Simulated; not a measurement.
Reactions of C3H8SSi, SMILES `CC[Si]SC`.

Computed with an electronic-structure code on PBE0-D4/def2-TZVP structures; ΔE is electronic, products minus reactants. CCSD(T)/CBS adds triple-zeta CCSD(T) − MP2 to the extrapolated MP2 energy (def2 sets, frozen cores). This one scheme is used for every species. Double bonds are as drawn, so ΔE can hold a change between cis and trans. def2 core potentials past Kr. For Cd, Mg outer-core shells are correlated without core-valence functions, which leaves a few kJ/mol of doubt a bond. Each species was taken in one conformer, which may not be the lowest.

**Question.** Order these by ΔE at CCSD(T)/CBS, lowest first. (Estimate.)
A. `CC[Si]SC` + `C/N=C\N` → `C/N=C/NC` + `C[Si]SC`
B. `CC[Si]SC` → `C=CS[SiH2]C`
C. `CC[Si]SC` + `[OH][Cd][OH]` → `CS[Si]O` + `C[CH2][Cd][OH]`
D. `CC[Si]SC` + `COBS` → `CC[Si]OC` + `CSBS`
E. `CC[Si]SC` + `NC=O` → `CC[Si]N` + `CSC=O`
F. `CC[Si]SC` + `[OH][Mg][O][SiH3]` → `CS[Si]O[SiH3]` + `C[CH2][Mg][OH]`
G. `CC[Si]SC` → `CC1C[SiH2]S1`

**Answer.** C (-1.26 eV), G (-0.80 eV), B (-0.53 eV), A (-0.07 eV), E (+0.09 eV), D (+0.23 eV), F (+0.33 eV).

Largest T1 diagnostic: 0.017, for `[OH][Cd][OH]`.

Wall-clock times of runs on species here: PBE0-D4/def2-TZVP vibrational analysis (15 runs), 7 s to 4.2 min each. They ran on 2 to 4 threads of various AMD EPYC, Arm Neoverse and Intel Xeon processors (where recorded). Some shared hosts; development build.
